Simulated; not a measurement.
A set of 12 reactions (ligand exchange), with CCSD(T)/CBS values in kJ/mol:

```tsv
reaction	ΔE
`[NH2][In]([OH])[SH]` + H₂S → `[NH2][In]([SH])[SH]` + H₂O	-64.5
`C[Se][AlH][BH]S` + H–F → `FBS` + `C[Se][AlH2]`	-135.9
`B[O][AlH][CH2]S` + `NCCN` → `BNCCN` + `[OH][AlH][CH2]S`	-23.6
`C[SiH2]BBr` + `O[SiH3]` → `C[SiH2]BO[SiH3]` + HBr	-36.5
`[AlH2][CH]1[SiH2]B1[SiH3]` + `O[SiH3]` → `[AlH2][O][SiH3]` + `[SiH3]B1C[SiH2]1`	-70.7
`[AlH2][SiH2]O[SiH3]` + `[OH][SnH2][Cl]` → `[SiH3][O][SnH2][Cl]` + `O[SiH2][AlH2]`	-1.0
`N[BH][GeH3]` + `OCF` → `NBOCF` + GeH₄	-114.4
`[AlH2][SiH2]S` + CH₃OH → `CO[SiH2][AlH2]` + H₂S	-21.8
`[CH3][Al]([F])[O][GeH3]` + `O[SiH3]` → `[SiH3][O][GeH3]` + `[CH3][Al]([OH])[F]`	-1.6
`C[O][In]([OH])[O][SiH3]` + HBr → `C[O][In]([OH])[Br]` + `O[SiH3]`	-91.8
`F[SiH](F)[S][GeH3]` + `C=C[SiH2]S` → `C=C[SiH2][S][GeH3]` + `F[SiH](F)S`	1.1
`C=C=C([SiH3])[SiH3]` + `[OH][Ge][OH]` → `[OH][Ge][O][SiH3]` + `C=C=C[SiH3]`	-88.0
```

Computed with an electronic-structure code on PBE0-D4/def2-TZVP structures; ΔE is electronic, products minus reactants. CBS: MP2 limit from def2 TZ/QZ plus the TZ coupled-cluster correction, frozen cores. This one scheme is used for every species. Functionals use def2-TZVPP. B3LYP here is the variant with VWN-RPA as its local correlation; programs differ in this. def2 core potentials past Kr. For Br, Ge, In, Se, Sn outer-core shells are correlated without core-valence functions, which leaves a few kJ/mol of doubt a bond. Scalar relativity is left out up to krypton. Each species was taken in one conformer, which may not be the lowest. Close contacts that the SMILES don't draw, and that count in the energies: H···Al 1.99 Å in `[AlH2][CH]1[SiH2]B1[SiH3]`.

Task: Give the mean, mean absolute and largest difference (level minus CCSD(T)/CBS, kJ/mol) for: PBE-D4, r2SCAN-D4, B3LYP-D4, ωB97X-V, ωB97M-V, B2PLYP, r2SCAN, PBE0, B3LYP, HF/def2-TZVPP, CCSD(T)/def2-TZVPP, HF/def2-QZVPP, SCS-MP2/def2-QZVPP, HF/CBS(def2). (An estimate is asked.)

Result: the program gave:
```json
{"level": "PBE-D4", "mean": "3.7", "mean absolute": "5.5", "largest": "15.2"}
{"level": "r2SCAN-D4", "mean": "-0.5", "mean absolute": "3.4", "largest": "-10.6"}
{"level": "B3LYP-D4", "mean": "-3.2", "mean absolute": "4.8", "largest": "-12.7"}
{"level": "ωB97X-V", "mean": "-1.9", "mean absolute": "3.5", "largest": "-13.2"}
{"level": "ωB97M-V", "mean": "-2.6", "mean absolute": "3.3", "largest": "-14.3"}
{"level": "B2PLYP", "mean": "-3.7", "mean absolute": "6.2", "largest": "-17.4"}
{"level": "r2SCAN", "mean": "-0.7", "mean absolute": "3.7", "largest": "-12.9"}
{"level": "PBE0", "mean": "0.8", "mean absolute": "4.9", "largest": "-12.5"}
{"level": "B3LYP", "mean": "-4.4", "mean absolute": "8.3", "largest": "-22.2"}
{"level": "HF/def2-TZVPP", "mean": "-11.2", "mean absolute": "16.9", "largest": "-40.1"}
{"level": "CCSD(T)/def2-TZVPP", "mean": "-1.1", "mean absolute": "2.2", "largest": "-4.5"}
{"level": "HF/def2-QZVPP", "mean": "-11.5", "mean absolute": "17.5", "largest": "-40.8"}
{"level": "SCS-MP2/def2-QZVPP", "mean": "-2.4", "mean absolute": "3.7", "largest": "-10.5"}
{"level": "HF/CBS(def2)", "mean": "-11.6", "mean absolute": "17.6", "largest": "-40.9"}
```

The largest T1 diagnostic in the set is 0.016, for `C[O][In]([OH])[O][SiH3]` (customary mark 0.02).

CCSD(T)/CBS is a level of theory with its own doubt, and the functionals carry their triple-zeta basis error, so these figures describe this set and don't rank the functionals.

Wall times of runs on species here (2 to 14 atoms): PBE-D4/def2-TZVPP single point (43 runs), 0.2 to 9 s each on 2 to 4 threads, plus one NVIDIA H100 GPU for one of the runs; r2SCAN-D4/def2-TZVPP single point (43 runs), 0.45 to 15 s each on 2 to 4 threads, plus one NVIDIA H100 GPU for one of the runs; B97M-V/def2-TZVPP single point (33 runs), 0.45 to 25 s each on 2 to 4 threads, plus one NVIDIA H100 GPU for one of the runs; CCSD(T)/def2-QZVPP single point (8 runs), 0.75 s to 3.1 min each on 2 threads, plus one NVIDIA H100 GPU for one of the runs; PBE0-D4/def2-TZVP relaxation (43 runs), 0.6 s to 2.4 min each on 2 to 4 threads, plus one NVIDIA H100 GPU for 3 of the runs; PBE0-D4/def2-TZVP vibrational analysis (32 runs), 0.8 s to 3.9 min each on 2 to 4 threads, plus one NVIDIA H100 GPU for one of the runs. They ran on various AMD EPYC, Arm Neoverse and Intel Xeon processors (where recorded). Some hosts and some GPUs were shared with other jobs. The program was a development build.
